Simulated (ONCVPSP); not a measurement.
## terbium: ONCV pseudisation with PBE, scalar-relativistic reference atom.

ONCVPSP 4.0.1 input, shortened (lines: element, Z, core and valence counts, functional; n l f; lmax; l rc ep ncon nbas qcut; lloc lpopt rc5 dvloc0; l nproj debl; icmod fcfact rcfact), PBE, scalar-relativistic:

```
  Tb 65.00    9    4        4      upf
    1    0    2.00
    2    0    2.00
    2    1    6.00
    3    0    2.00
    3    1    6.00
    3    2   10.00
    4    0    2.00
    4    1    6.00
    4    2   10.00
    4    3    9.00
    5    0    2.00
    5    1    6.00
    6    0    2.00
    3
    0    2.20    0.00    4    8    6.20
    1    1.70    0.00    3    7    5.80
    2    1.80    0.23    4    7    4.60
    3    1.30    0.00    5   10   14.90
    4    5    1.30    4.00
    0    2    3.90
    1    3    1.10
    2    2    2.00
    3    2    2.70
    0    0.00    0.00
```

Task: Does this generation succeed?

Result: No. ONCVPSP 4.0.1 stopped with "sratom123: lschfb convergence ERROR n,l,iter= 4 3 4": the all-electron bound-state solver failed for one shell.

Cost: the ONCVPSP run behind this lasted 0.06 s of wall time on one thread (processor not recorded).
